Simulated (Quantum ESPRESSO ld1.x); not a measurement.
Values are calculated unless marked as measured or tabulated.
Pr XLI, configuration [Ar] 3d1. Level of theory: Dirac Kohn-Sham, relativistic LDA (MacDonald-Vosko exchange, VWN5 correlation), spin-unpolarised, spherical densities, point nucleus; open shells are shared between the two j in proportion to 2j + 1 (ld1.x of Quantum ESPRESSO 7.5).

Spin-orbit splittings of the eigenvalues, e(l+1/2) - e(l-1/2), with zeta = 2 splitting/(2l+1) and mean radii in bohr:

| shell | occ. | splitting (eV) | zeta (eV) | <r> j=l-1/2 | <r> j=l+1/2 |
|---|---|---|---|---|---|
| 2p | 6 | 484.5 | 323.0 | 0.08550 | 0.09159 |
| 3p | 6 | 117.2 | 78.14 | 0.2398 | 0.2494 |
| 3d | 1 | 27.63 | 11.05 | 0.2166 | 0.2196 |

Timing: the calculation behind this took 1.5 s of wall time on one thread (processor not recorded).
